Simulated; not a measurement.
The numbers below are computed, except where a source is named.
Coulomb parameter of the 5f shell of the berkelium ion Bk+ in the model configuration [Rn] 5f8 7s1 7p1, as a second difference U = [E(n + 0.5) + E(n - 0.5) - 2 E(n)] / (0.5)^2 with all orbitals relaxed. "Bare": the charge of the atom changes with n. "Screened": the 7p shell takes up the change at fixed total charge, which measures U(5f,5f) + U(7p,7p) - 2 U(5f,7p). Code: a radial shooting solver on a logarithmic mesh with Libxc functionals. Model: Dirac Kohn-Sham, PBE, spin-unpolarised, spherical densities, finite nucleus; open shells are shared between the two j in proportion to 2j + 1; Fermi nuclear charge, rms radius 5.82 fm (estimated from 0.836 A^(1/3) + 0.57 fm).

case,configuration,E - E(n) (eV)
start,[Rn] 5f8 7s1 7p1,0.000
bare +0.5,[Rn] 5f8.5 7s1 7p1,-6.806
bare -0.5,[Rn] 5f7.5 7s1 7p1,10.012
screened +0.5,[Rn] 5f8.5 7s1 7p0.5,-4.300
screened -0.5,[Rn] 5f7.5 7s1 7p1.5,5.703

U(bare) = 12.824 eV, U(screened by 7p) = 5.613 eV, against the Slater integral F0(5f,5f) = 20.855 eV with frozen orbitals.

Run times: 5 timed runs behind this needed 0.29 to 0.3 s of wall time each (median 0.3 s), on one thread (processor not recorded).
